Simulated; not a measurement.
Isolated molecules relaxed with PBE0-D4/def2-TZVP; ΔE leaves out vibrations. CCSD(T)/CBS is the MP2 limit (def2-TZVPP, def2-QZVPP) plus CCSD(T) − MP2 in def2-TZVPP, frozen cores. This one scheme is used for every species. Functionals use def2-TZVPP. HSE06 is defined as in plane-wave codes. Each species was taken in one conformer, which may not be the lowest.

`F[Si]1(F)CO1` + NH₃ → `N[Si]1(F)CO1` + H–F  (ligand exchange at the Si–F bond)

```tsv
level	ΔE (kJ/mol)	difference from CCSD(T)/CBS
LDA (SPW92)	54.6	-6.5
PBE-D4	60.0	-1.1
PBE0-D4	57.9	-3.2
r2SCAN0-D4	63.1	2.0
HSE06-D4	57.9	-3.2
CAM-B3LYP-D4	64.2	3.1
ωB97X-V	63.5	2.4
PBE-QIDH	59.9	-1.2
BLYP	72.2	11.1
r2SCAN	67.5	6.4
r2SCAN0	64.1	3.0
HSE06	60.6	-0.5
CAM-B3LYP	67.2	6.1
HF/def2-SVP	58.8	-2.3
HF/def2-TZVPP	72.1	11.0
CCSD/CBS(def2)	61.9	0.8
CCSD(T)/CBS	61.1	0
```

Largest T1 diagnostic among the species: 0.013.

Leaving LDA and LC-ωPBE aside and taking each functional with its dispersion term where it has one, the values, not all of them listed here, spread over 15.7 kJ/mol, from revPBE-D4 to B97M-V. LDA lies −8.8 kJ/mol from PBE without D4. From r2SCAN to r2SCAN0 (25 % exact exchange), in def2-TZVPP and without D4, ΔE moves by −3.4 kJ/mol.

CCSD(T)/CBS has its own doubt, a few kJ/mol and more with outer-core shells, so smaller differences from it don't rank the levels.

Wall times of runs on species here (2 to 9 atoms): revPBE-D4/def2-TZVPP single point (4 runs), 0.15 to 1.7 s each; PBE0-D4/def2-TZVP vibrational analysis (4 runs), 1.2 to 89 s each. They ran on 2 threads of various AMD EPYC, Arm Neoverse and Intel Xeon processors (where recorded). Some hosts were shared with other jobs. The program was a development build.
